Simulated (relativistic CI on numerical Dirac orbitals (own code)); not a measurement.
Method of calculation: Dirac-Coulomb-Breit CI, orbitals from a KLI potential per configuration, model QED (radiative potential, 1s self-energy scaled to tabulated hydrogen-like ionisation energies), unscaled Slater integrals (own radial code, finite nucleus).

Configuration list: 1s2, 1s 2s, 1s 2p, 1s 3s, 1s 3p, 1s 3d, 1s 4s, 1s 4p, 1s 4d, 1s 4f, 1s 5s, 1s 5p, 1s 5d, 1s 5f, 1s 5g, 1s 6s, 1s 6p, 1s 6d, 2s2. Levels of other configurations are missing.

At this charge energies of transitions that change n are usually good to better than 1 %, and those within a shell (Δn = 0) to a few per cent.

Outline of the computed level scheme of At LXXXIV. Lowest level of each configuration: 1s2 1S_0 at 0 eV; 1s 2s 3S_1 at 80169 eV; 1s 2p 3P°_1 at 80306 eV; 1s 3s 3S_1 at 95967 eV; 1s 3p 3P°_1 at 96003 eV; 1s 3d 3D_2 at 96904 eV; 1s 4s 3S_1 at 101348 eV; 1s 4p 3P°_1 at 101362 eV; 1s 4d 3D_2 at 101738 eV.

Some strong electric-dipole decays among the lowest 27 levels: 1s 2p 1P°_1 → 1s2 1S_0 (3.8e+16 s⁻¹); 1s 2p 3P°_1 → 1s2 1S_0 (2.2e+16 s⁻¹); 1s 3p 1P°_1 → 1s2 1S_0 (1.1e+16 s⁻¹); 1s 3p 3P°_1 → 1s2 1S_0 (5.1e+15 s⁻¹); 1s 4p 1P°_1 → 1s2 1S_0 (4.5e+15 s⁻¹); 1s 3d 3D_3 → 1s 2p 3P°_2 (3.2e+15 s⁻¹); 1s 3d 3D_2 → 1s 2p 3P°_1 (3.1e+15 s⁻¹); 1s 3d 1D_2 → 1s 2p 1P°_1 (2.8e+15 s⁻¹).

LS names give the leading component of a level, which can be under half, so a name can repeat, a term be missing and a line seem to break the LS rules.

Time and hardware: a run of the calculation behind this needed 1.4 s of wall time on one thread (processor not recorded).
